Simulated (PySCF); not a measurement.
CH$_{2}$I, charge +1, singlet, geometry from GFN2-xTB (a state made from the parent by changing its charge) (core potentials on I); HF/def2-SVP, TDA (PySCF).

A correct input:

PySCF was given this input:
```python
from pyscf import gto, scf, tdscf

mol = gto.Mole()
mol.atom = '''
    C    -1.700348    0.012040   -0.011793
    I     0.277384   -0.001964    0.001924
    H    -2.242784    0.959716   -0.040382
    H    -2.256494   -0.927857    0.009178
'''
mol.basis = 'def2-svp'
mol.ecp = {'I': 'def2-svp'}
mol.charge = 1
mol.spin = 0
mol.verbose = 4
mol.build()

mf = scf.RHF(mol)
mf.kernel()
td = mf.TDA()
td.nstates = 5
td.kernel()
td.analyze(verbose=3)
```

It converges to -335.29131 Eh.

Edit:
```diff
 td.nstates = 5
+td.analyze()
 td.kernel()
```

Problem. Predict the outcome of the edited job.

Solution. td.analyze() was called ahead of td.kernel(). The run stops with an error: `TypeError: unsupported operand type(s) for *: 'NoneType' and 'float'`.

Edit:
```diff
 td.nstates = 5
+td.max_cycle = 1
 td.kernel()
```

Problem. What happens when this is run?

Solution. td.max_cycle is too small. The run doesn't converge: `TD-SCF states [0, 1, 2, 3, 4] not converged.`.

Edit:
```diff
 '''
-mol.basis = 'def2-svp'
-mol.ecp = {'I': 'def2-svp'}
+mol.basis = 'sto-3g'
 mol.charge = 1
```

Problem. Predict the outcome of the edited job.

Solution. A minimal basis was used for excited states. The run ends without an error and gives excitation energies of 3.59, 5.94, 6.09, 8.33, 8.54 eV, where the correct input gives 3.20, 5.27, 5.81, 6.31, 7.01 eV.

Edit:
```diff
 mf = scf.RHF(mol)
+mf.max_cycle = 2
 mf.kernel()
```

Problem. What happens when this is run?

Solution. The response ran on an unconverged SCF. The run doesn't converge: `WARN: Ground state SCF is not converged`.
